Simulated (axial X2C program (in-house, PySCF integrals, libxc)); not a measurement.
## Spin–orbit effects down a group: molecules with O (ions), PBE0

All values come from calculations with an in-house relativistic program for diatomic molecules, spin-free (one-electron X2C) or two-component (2c: spin–orbit coupling with atomic mean-field Coulomb and Gaunt terms, which also bring small scalar terms), in Dyall basis sets with cores contracted in-house; open shells are unrestricted.

Basis sets: At dyall-acv3z, F dyall-av3z, I dyall-acv3z, O dyall-av3z.

```
molecule  spin-free state  Re (Å)  ωe (cm⁻¹)  De (eV)  2c state  Re 2c (Å)  ωe 2c (cm⁻¹)  De 2c (eV)
     OF⁻   M_S = 0, Λ = 0   1.485      846.5     1.10     Ω = 0      1.485         846.4        1.10
     IO⁻   M_S = 0, Λ = 0   1.918      626.4     1.61     Ω = 0      1.921         622.4        1.63
    AtO⁻   M_S = 0, Λ = 0   2.016      581.3     1.48     Ω = 0      2.036         553.8        1.59
```

(1) Work out the shifts from the spin-free to the two-component result.

Fragments in 2c: F- + O, I- + O, At- + O. Each entry is the lowest single determinant of a limited PBE0 search at one distance. De goes to single-determinant-based atoms at the same level (for ions the charge split of lowest energy) and is withheld (n/a) where an atom does not fit its ground term or J level. Main or longest-lived isotopes. Some light 2c atoms are not at their ground J level, so De misses part of their lowering (0.04 eV or less). The functionals have no current term, which raises determinants with orbital currents.

Results:

(1) 

| molecule | 2c state | ΔRe (Å) | Δωe (cm⁻¹) | ΔDe (eV) |
| --- | --- | --- | --- | --- |
| OF⁻ | Ω = 0 | 0.000 | -0.1 | 0.00 |
| IO⁻ | Ω = 0 | 0.003 | -4.0 | 0.02 |
| AtO⁻ | Ω = 0 | 0.020 | -27.5 | 0.11 |

Shifts of one unit in the last digit are rounding.

Run times: 6 timed runs behind this (inputs of 2 atoms) took 1.7 to 9.5 s of wall time each (median 6.4 s), on one thread of Arm Neoverse V1 (where recorded). Some hosts were shared with other jobs.
